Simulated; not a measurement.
The ruthenium ion Ru+, configuration [Kr] 4d7. All-electron calculation, Dirac Kohn-Sham, PW91, spin-unpolarised, spherical densities, finite nucleus; open shells fill j = l - 1/2 first; Fermi nuclear charge, rms radius 4.4809 fm. Program: a radial shooting solver on a logarithmic mesh with Libxc functionals.

X-ray form factor f0, the Fourier transform of the density (f0(0) = 43):

sin(theta)/lambda (1/angstrom)  f0 (electrons)
0.05                                    42.324
0.1                                     40.493
0.15                                    37.959
0.2                                     35.171
0.25                                    32.438
0.3                                     29.927
0.4                                     25.779
0.5                                     22.710
0.6                                     20.404
0.8                                     16.913
1                                       13.966
1.25                                    10.831
1.5                                      8.530
2                                        6.113

Timing: the calculation behind this took 0.13 s of wall time on one thread of Intel Xeon Platinum 8488C. The host was shared with other jobs, which can slow a run.
